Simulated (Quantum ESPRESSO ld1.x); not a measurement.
Values are calculated unless marked as measured or tabulated.
The run below uses ld1.x (Quantum ESPRESSO 7.5).

```
 &input
    atom='Yb',
    iswitch=1,
    rel=0,
    lsd=1,
    dft='PZ',
    config='[Xe] 4f12',
    latt=1,
    verbosity='high',
    prefix='ld1',
    max_out_wfc=37,
    file_charge='ld1.rho',
 /
```

Command: `OMP_NUM_THREADS=1 ld1.x < ld1.in > ld1.out`

It prints (banner and zero overlaps left out):

```
     Program LD1 v.7.5 starts

     --------------------------- All-electron run ----------------------------

     atomic number is 70.00
     dft =PZ   lsd =1 sic =0 latt =1  beta=0.20 tr2=1.0E-14
     Exchange-correlation= PZ
                           (   1   1   0   0   0   0   0)
     mesh =1983 r(mesh) = 100.23373 a.u. xmin = -7.00 dx = 0.00800
     1 Ry =  13.60569312 eV

     n l     nl                  e(Ry)          e(Ha)          e(eV)
     1 0     1S 1( 1.00)   -4172.400932618   -2086.200466309 -56768.4066753
     2 0     2S 1( 1.00)    -680.316292701    -340.158146351  -9256.1747051
     2 1     2P 1( 3.00)    -650.695160252    -325.347580126  -8853.1586670
     3 0     3S 1( 1.00)    -155.463622454     -77.731811227  -2115.1903389
     3 1     3P 1( 3.00)    -141.898536343     -70.949268172  -1930.6279401
     4 0     4S 1( 1.00)     -33.034425142     -16.517212571   -449.4562510
     4 1     4P 1( 3.00)     -27.514221792     -13.757110896   -374.3500582
     3 2     3D 1( 5.00)    -116.530144588     -58.265072294  -1585.4733868
     5 0     5S 1( 1.00)      -6.927955051      -3.463977525    -94.2596304
     5 1     5P 1( 3.00)      -5.359353325      -2.679676663    -72.9177167
     4 2     4D 1( 5.00)     -17.517973453      -8.758986727   -238.3441709
     4 3     4F 1( 7.00)      -4.792910706      -2.396455353    -65.2108722
     1 0     1S 2( 1.00)   -4172.400946892   -2086.200473446 -56768.4068695
     2 0     2S 2( 1.00)    -680.310646870    -340.155323435  -9256.0978896
     2 1     2P 2( 3.00)    -650.691700556    -325.345850278  -8853.1115954
     3 0     3S 2( 1.00)    -155.372264024     -77.686132012  -2113.9473441
     3 1     3P 2( 3.00)    -141.814998635     -70.907499318  -1929.4913517
     4 0     4S 2( 1.00)     -32.894967682     -16.447483841   -447.5588356
     4 1     4P 2( 3.00)     -27.376166069     -13.688083034   -372.4717144
     3 2     3D 2( 5.00)    -116.468665171     -58.234332586  -1584.6369168
     5 0     5S 2( 1.00)      -6.880604289      -3.440302145    -93.6153905
     5 1     5P 2( 3.00)      -5.321628458      -2.660814229    -72.4044437
     4 2     4D 2( 5.00)     -17.382620271      -8.691310136   -236.5025971
     4 3     4F 2( 5.00)      -4.667633144      -2.333816572    -63.5063842

     final scf error:  2.8E-15 reached in  27 iterations

     Etot =  -26768.847509 Ry,  -13384.423755 Ha, -364208.724466 eV
     Total magnetization:    2.00 Bohr mag.

     Ekin =   26757.107531 Ry,   13378.553765 Ha,  364048.993925 eV
     Encl =  -63486.698472 Ry,  -31743.349236 Ha, -863780.536802 eV
     Eh   =   10501.231042 Ry,    5250.615521 Ha,  142876.526975 eV
     Exc  =    -540.487610 Ry,    -270.243805 Ha,   -7353.708563 eV

     normalization and overlap integrals

     s(1S/1S) =  1.000000  <r> =   0.0217  <r2> =    0.0006  r(max) =   0.0144
     s(2S/2S) =  1.000000  <r> =   0.0918  <r2> =    0.0099  r(max) =   0.0785
     s(2P/2P) =  1.000000  <r> =   0.0777  <r2> =    0.0073  r(max) =   0.0608
     s(3S/3S) =  1.000000  <r> =   0.2346  <r2> =    0.0627  r(max) =   0.2169
     s(3P/3P) =  1.000000  <r> =   0.2244  <r2> =    0.0582  r(max) =   0.2051
     s(4S/4S) =  1.000000  <r> =   0.5257  <r2> =    0.3117  r(max) =   0.4904
     s(4P/4P) =  1.000000  <r> =   0.5351  <r2> =    0.3254  r(max) =   0.4904
     s(3D/3D) =  1.000000  <r> =   0.1976  <r2> =    0.0457  r(max) =   0.1613
     s(5S/5S) =  1.000000  <r> =   1.2567  <r2> =    1.7728  r(max) =   1.1360
     s(5P/5P) =  1.000000  <r> =   1.3912  <r2> =    2.1877  r(max) =   1.2208
     s(4D/4D) =  1.000000  <r> =   0.5581  <r2> =    0.3610  r(max) =   0.4904
     s(4F/4F) =  1.000000  <r> =   0.6707  <r2> =    0.5676  r(max) =   0.4674
     s(1S/1S) =  1.000000  <r> =   0.0217  <r2> =    0.0006  r(max) =   0.0144
     s(2S/2S) =  1.000000  <r> =   0.0918  <r2> =    0.0099  r(max) =   0.0785
     s(2P/2P) =  1.000000  <r> =   0.0777  <r2> =    0.0073  r(max) =   0.0608
     s(3S/3S) =  1.000000  <r> =   0.2345  <r2> =    0.0627  r(max) =   0.2169
     s(3P/3P) =  1.000000  <r> =   0.2244  <r2> =    0.0582  r(max) =   0.2051
     s(4S/4S) =  1.000000  <r> =   0.5259  <r2> =    0.3119  r(max) =   0.4904
     s(4P/4P) =  1.000000  <r> =   0.5353  <r2> =    0.3258  r(max) =   0.4904
     s(3D/3D) =  1.000000  <r> =   0.1975  <r2> =    0.0456  r(max) =   0.1613
     s(5S/5S) =  1.000000  <r> =   1.2613  <r2> =    1.7858  r(max) =   1.1360
     s(5P/5P) =  1.000000  <r> =   1.3976  <r2> =    2.2079  r(max) =   1.2306
     s(4D/4D) =  1.000000  <r> =   0.5586  <r2> =    0.3617  r(max) =   0.4904
     s(4F/4F) =  1.000000  <r> =   0.6759  <r2> =    0.5783  r(max) =   0.4674

     ------------------------ End of All-electron run ------------------------
```

Run on one thread of a shared host, so times are rough (Intel(R) Xeon(R) Processor @ 2.60GHz): 0.44 s of CPU time, 1.8 s wall, 27 iterations on 1983 mesh points.
